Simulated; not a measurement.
Fractional charge and spin in the 7s shell of curium: the spin-up occupation runs from 0 to 1 and the spin-down occupation from 0 to 1; the fullest corner is Cm, [Rn] 5f(up 3.5, down 3.5) 6d(up 0.5, down 0.5) 7s(up 1, down 1). All-electron calculation, scalar-relativistic Kohn-Sham, PBE, spin-polarised, spherical densities, point nucleus. Program: a radial shooting solver on a logarithmic mesh with Libxc functionals. Energy (eV) above the fullest corner. The planes named below are the two flat planes that join the four corners, with an edge along up + down = one added electron.

| down \ up | 0 | 0.5 | 1 |
|---|---|---|---|
| 0 | 19.974 | 12.763 | 6.972 |
| 0.5 | 12.763 | 7.142 | 2.861 |
| 1 | 6.972 | 2.861 | 0.000 |

Corners above the fullest one (they belong to Cm+ and the next ion): (up 1, down 0) 6.972 eV, (up 0, down 1) 6.972 eV, (up 0, down 0) 19.974 eV. With half an added electron in each spin the energy lies 0.170 eV from the planes, and with half an added electron in spin up alone -0.710 eV. The planes are only a guide here: the flat-plane condition holds for ground states with one frontier orbital, while this shell lies below other occupied shells, so the corners above the fullest one are inner-hole states and not the ground states of those ions.

Cost: 6 timed runs behind this needed 0.52 to 0.56 s of wall time each (median 0.54 s), on one thread (processor not recorded).
